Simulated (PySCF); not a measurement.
Cl4Ga2H4N2, neutral, multiplicity 1.

```xyz
12

Ga     0.0000     0.0000     1.4487
Ga     0.0000     0.0000    -1.4487
N      1.3794     0.0000     0.0000
H      1.9841     0.8248     0.0000
H      1.9841    -0.8248     0.0000
Cl     0.0000    -1.8908     2.5003
Cl     0.0000     1.8908     2.5003
N     -1.3794     0.0000     0.0000
H     -1.9841     0.8248     0.0000
H     -1.9841    -0.8248     0.0000
Cl     0.0000    -1.8908    -2.5003
Cl     0.0000     1.8908    -2.5003
```
Charge 0, spin multiplicity 1.

Geometry optimised at B3LYP-D3(BJ)/def2-SVP. The isomer is the one that the SMILES or the coordinates give; other isomers of the formula were not compared. The values are those of a single conformer.

Method: PBE/pcSseg-1 in PySCF. Non-relativistic, no solvent.

Computed absolute GIAO shielding of each atom: isotropic value and principal components (ppm):
```tsv
atom	σ(iso)	σ11	σ22	σ33	span
Ga1	1394.2	1217.5	1372.1	1593.0	375.5
Ga2	1394.2	1217.5	1372.1	1593.0	375.5
N3	192.6	163.0	200.8	214.0	51.0
H4	29.3	23.6	25.9	38.5	14.9
H5	29.3	23.6	25.9	38.5	14.9
Cl6	908.2	836.9	851.6	1036.1	199.2
Cl7	908.2	836.9	851.6	1036.1	199.2
N8	192.6	163.0	200.8	214.0	51.0
H9	29.3	23.6	25.9	38.5	14.9
H10	29.3	23.6	25.9	38.5	14.9
Cl11	908.2	836.9	851.6	1036.1	199.2
Cl12	908.2	836.9	851.6	1036.1	199.2
```
